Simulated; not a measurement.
Calculated with an electronic-structure code (gas phase, PBE0-D4/def2-TZVP geometries, no zero-point term in ΔE). CCSD(T)/CBS adds triple-zeta CCSD(T) − MP2 to the extrapolated MP2 energy (def2 sets, frozen cores). Functionals use def2-TZVPP. B3LYP here is the variant with VWN-RPA as its local correlation; programs differ in this. One conformer a species, not always the lowest.

Reaction (redistribution): `CO[SiH2]BO` + `C[BH][AlH2]` → `CO[SiH2][BH][AlH2]` + `CBO`

Problem. Is it downhill or uphill in electronic energy at CCSD(T)/CBS, and by how much? (Estimate.)

Solution. The calculation gave: Downhill: ΔE = -0.19 eV.

Problem. What do these levels give: PBE0-D4, B3LYP-D4, r2SCAN, CCSD(T)/def2-TZVPP, HF/CBS(def2), MP2/CBS(def2)? (An estimate is asked.)

Solution. The calculation gave: PBE0-D4 -0.19, B3LYP-D4 -0.17, r2SCAN -0.21, CCSD(T)/def2-TZVPP -0.19, HF/CBS(def2) -0.24, MP2/CBS(def2) -0.18 eV.

Largest T1 diagnostic among the species: 0.013.

In def2-TZVPP, CCSD(T) changes the Hartree–Fock value by +0.05 eV (the triples alone add +0.01 eV) and MP2 changes it by +0.06 eV.

Wall-clock times of runs on species here (8 to 13 atoms): PBE0-D4/def2-TZVPP single point (4 runs), 1 to 3.7 s each; CCSD(T)/def2-TZVPP single point (4 runs), 9.5 s to 3.2 min each. They ran on 2 to 4 threads of AMD EPYC 9R45 or Arm Neoverse V1 (where recorded). Some hosts were shared, so the times are rough. The program was a development build.
